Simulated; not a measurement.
All-electron atom: Li II in [He] (the NIST ground configuration).

Method: Dirac Kohn-Sham, PBEsol, spin-unpolarised, spherical densities, finite nucleus; Fermi nuclear charge, rms radius 2.444 fm; computed with a radial shooting solver on a logarithmic mesh with Libxc functionals.

Energy parts (Ry):
part                     energy
total                 -14.39441
kinetic                14.29587
electron-nucleus      -32.03274
Hartree                 6.53063
exchange-correlation   -3.18817

Orbitals (lengths in bohr, moments of r in powers of bohr; <r^-3> diverges for s and p1/2):
\begin{tabular}{lrrrrrr}
orbital & occ. & eigenvalue (Ry) & <r> & <r^-3> & <r^2> & small-component weight \\ \hline
1s1/2 & 2 & -4.39847 & 0.5811 & - & 0.4628 & 9.51e-05 \\
\end{tabular}

The highest occupied level is 1s1/2 at -59.844 eV. Summed over all electrons, <r^2> = 0.9256 bohr^2, which gives a Langevin (diamagnetic) susceptibility term of -0.733 x 10^-6 cm^3/mol. The density falls to 0.001 e/bohr^3 at r = 1.86 bohr.

Time and hardware: the calculation behind this needed 0.02 s of wall time on one thread (processor not recorded).
